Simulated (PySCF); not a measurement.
Job file and geometry (Å, from GFN2-xTB) of an NMR shielding run on `InChI=1S/C6H9BrOSi/c7-6(5-3-9-5)1-4(8)2-6/h5H,1-3,9H2/t5-/m1/s1`, GIAO PBE0/pcSseg-1 NMR shielding, non-relativistic, gas phase in PySCF 2.14.0, density-fitted response routines; density fitting, a coarse starting grid and PySCF grid level 2 are the driver's defaults:

```
$ OMP_NUM_THREADS=1 python probes_run.py task.json out

{"job": {"kind": "nmr", "xc": "PBE0", "basis": "pcSseg-1"}, "charge": 0, "multiplicity": 1}
O     -2.278959    -0.152425    -2.194968
C     -1.757282    -0.294661    -1.130095
C     -1.839137     0.448432     0.186292
C     -0.566993    -0.303824     0.620614
Br    -0.838007    -1.322992     2.347924
C      0.652002     0.533367     0.741853
C      2.029661    -0.139645     0.642991
Si     1.716590     1.114813    -0.724521
C     -0.688695    -1.227618    -0.602100
H     -1.764953     1.533824     0.133646
H     -2.733531     0.186791     0.751058
H      0.564008     1.230862     1.571204
H      2.012164    -1.199423     0.425488
H      2.716142     0.075520     1.449977
H      2.283506     2.441320    -0.582479
H      1.386446     0.655323    -2.059185
H     -1.097035    -2.210664    -0.367388
H      0.195312    -1.362683    -1.221968
```

**Question.** What does the program print?

**Answer.** 
```
coarse grid: 72256 points
cycle   1  E = -3171.6065909897  dE =  1.856e-01  |g| = 1.054e+00  |ddm| = 4.097e+00
cycle   2  E = -3171.2103790747  dE =  3.962e-01  |g| = 1.680e+00  |ddm| = 2.322e+00
cycle   3  E = -3171.7327469841  dE = -5.224e-01  |g| = 3.793e-01  |ddm| = 1.882e+00
cycle   4  E = -3171.7568907848  dE = -2.414e-02  |g| = 1.093e-01  |ddm| = 3.482e-01
cycle   5  E = -3171.7594507313  dE = -2.560e-03  |g| = 3.763e-02  |ddm| = 1.455e-01
cycle   6  E = -3171.7598096535  dE = -3.589e-04  |g| = 1.135e-02  |ddm| = 5.041e-02
cycle   7  E = -3171.7598396126  dE = -2.996e-05  |g| = 2.707e-03  |ddm| = 1.207e-02
cycle   8  E = -3171.7598408048  dE = -1.192e-06  |g| = 1.016e-03  |ddm| = 3.140e-03
final grid: 151808 points
cycle   9  E = -3171.7599442570  dE =  3.653e-07  |g| = 1.762e-03  |ddm| = 3.830e-03
cycle  10  E = -3171.7599424658  dE =  1.791e-06  |g| = 3.352e-03  |ddm| = 4.874e-03
cycle  11  E = -3171.7599449754  dE = -2.510e-06  |g| = 3.727e-04  |ddm| = 3.140e-03
cycle  12  E = -3171.7599450032  dE = -2.776e-08  |g| = 3.689e-05  |ddm| = 3.390e-04
cycle  13  E = -3171.7599450034  dE = -2.806e-10  |g| = 8.352e-06  |ddm| = 3.810e-05
converged SCF energy = -3171.7599450034

GIAO shielding tensors (ppm)
atom      isotropic    diamagn.    paramagn.     s11        s22        s33       span
  0 O     -342.007     395.815    -737.822   -928.100   -425.223    327.303   1255.403
  1 C      -21.962     252.634    -274.597   -111.570    -59.644    105.326    216.896
  2 C      115.987     252.966    -136.979     89.066    113.482    145.412     56.346
  3 C      110.776     243.890    -133.114     68.569     94.553    169.206    100.636
  4 Br    1758.522    3123.236   -1364.714   1017.812   1301.219   2956.534   1938.722
  5 C      159.740     249.585     -89.845    123.181    156.718    199.321     76.141
  6 C      184.040     253.970     -69.930    159.529    189.118    203.472     43.943
  7 Si     479.351     881.044    -401.693    388.865    409.334    639.854    250.989
  8 C      124.011     252.595    -128.583     95.706    128.324    148.003     52.297
  9 H       28.108      30.517      -2.409     25.106     26.054     33.164      8.059
 10 H       27.446      29.948      -2.502     22.962     26.788     32.587      9.625
 11 H       29.645      31.553      -1.908     23.712     29.358     35.866     12.154
 12 H       30.797      31.255      -0.459     26.047     28.973     37.371     11.324
 13 H       30.478      29.553       0.925     25.087     26.088     40.259     15.172
 14 H       28.825      29.670      -0.845     23.586     25.681     37.207     13.621
 15 H       28.904      30.345      -1.441     23.404     28.220     35.089     11.684
 16 H       27.913      30.027      -2.114     23.339     27.711     32.689      9.350
 17 H       28.990      31.987      -2.997     24.966     28.383     33.622      8.656
```

Relativistic effects, spin–orbit coupling among them, are left out; they matter for Br and for the light atoms bonded to it.

Size and cost of the density-fitted run: 229 basis functions, 100 s wall time on 1 thread of an Arm Neoverse N1, shared host; peak memory 1 GiB.
